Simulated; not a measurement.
Basis sets compared for C10H12CuF6O6 (relaxed from a model of cis-Cu(H2O)2(tfac)2, whose bonding it doesn't keep). The state is a doublet with charge 0. Geometry PBE-D4/def2-SVP. The program on 2 threads of AMD EPYC 7R13 on a shared host and a share (18 GiB) of an NVIDIA H100 80GB HBM3; times are rough, and most runs start from earlier orbitals.

Cartesian coordinates in Å:
```
Cu -0.050 -1.168 0.184
O -2.754 -0.724 1.918
H -2.899 -0.859 0.953
H -2.108 0.028 1.895
O -0.825 -2.429 1.609
H -1.630 -1.866 1.910
H -0.174 -2.373 2.336
O -0.465 0.629 1.397
C 0.471 1.378 1.811
C 0.086 2.739 2.352
C 1.850 1.001 1.820
C 2.325 -0.278 1.510
C 3.832 -0.567 1.706
F 3.997 -1.550 2.617
F 4.523 0.513 2.136
F 4.381 -0.975 0.547
O 1.692 -1.309 1.101
H -0.562 2.606 3.244
H -0.524 3.272 1.594
H 0.956 3.361 2.631
H 2.586 1.737 2.164
O -1.830 -1.123 -0.680
C -2.075 -0.693 -1.863
C -3.531 -0.693 -2.265
C -1.099 -0.227 -2.775
C 0.273 -0.151 -2.476
C 1.233 0.414 -3.550
F 1.811 1.544 -3.094
F 0.600 0.708 -4.709
F 2.204 -0.478 -3.821
O 0.872 -0.479 -1.408
H -4.096 -0.013 -1.594
H -3.953 -1.709 -2.122
H -3.684 -0.374 -3.311
H -1.429 0.106 -3.766
```

Single mean-field runs in def2-TZVP are fitted with def2-universal-jkfit. In the doublet geometry the species has come apart into loosely held pieces.

Binding counts from free atoms (Cu doublet, O triplet, H doublet, C triplet, F doublet) in the same basis, without a counterpoise term.

| level | functions | energy (Eh) | HOMO (eV) | LUMO (eV) | binding per atom (eV) | wall time |
| --- | --- | --- | --- | --- | --- | --- |
| PBE-D4/def2-SVP | 399 | -3076.3156 | -5.53 | -4.61 | 4.76 | 7 s |
| PBE0-D4/def2-SVP | 399 | -3076.3209 | -7.10 | -3.33 | 4.57 | 11 s |

Problem. Estimate the rows for PBE-D4/def2-TZVP (with forces), PBE0-D4/def2-TZVP.

Solution. 
```
                         level  functions  energy (Eh)  HOMO (eV)  LUMO (eV)  binding per atom (eV)  wall time
PBE-D4/def2-TZVP (with forces)        799   -3078.2284      -5.70      -4.76                   4.63       12 s
             PBE0-D4/def2-TZVP        799   -3078.2188      -7.21      -3.24                   4.46       20 s
```
